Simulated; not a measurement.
`P[SiH2][SeH]` + `CCCOC` → `COC[SiH2]P` + `CC[SeH]`  (formal exchange of groups at the Si–Se bond)

Computed with an electronic-structure code on PBE0-D4/def2-TZVP structures; ΔE is electronic, products minus reactants. CBS: MP2 limit from def2 TZ/QZ plus the TZ coupled-cluster correction, frozen cores. DFT in def2-TZVPP. For Se outer-core shells are correlated without core-valence functions, which leaves a few kJ/mol of doubt a bond. Scalar relativity is left out up to krypton. Each species was taken in one conformer, which may not be the lowest.

Question: Is it downhill or uphill in electronic energy at CCSD(T)/CBS, and by how much? (Best estimate.)

Answer: Computed: Uphill: ΔE = +95.4 kJ/mol.

Question: What do these levels give: PBE0-D4, ωB97X-V, r2SCAN, PBE0, HF/def2-QZVPP, MP2/CBS(def2)? (An estimate is asked.)

Answer: The calculation gave: PBE0-D4 97.1, ωB97X-V 93.7, r2SCAN 96.6, PBE0 97.2, HF/def2-QZVPP 100.5, MP2/CBS(def2) 97.7 kJ/mol.

Largest T1 diagnostic among the species: 0.012.

In def2-TZVPP, CCSD(T) changes the Hartree–Fock value by −9.4 kJ/mol (the triples alone add −1.3 kJ/mol) and MP2 changes it by −7.2 kJ/mol. From PBE to PBE0 (25 % exact exchange), in def2-TZVPP and without D4, ΔE moves by +5.3 kJ/mol.

Wall times of runs on species here (8 to 15 atoms): PBE0-D4/def2-TZVPP single point (4 runs), 3 to 4.5 s each; CCSD(T)/def2-TZVPP single point (4 runs), 90 s to 14 min each. They ran on 2 to 4 threads of Arm Neoverse V1 or Intel Xeon Platinum 8488C (where recorded). Some hosts were shared with other jobs. The program was a development build.
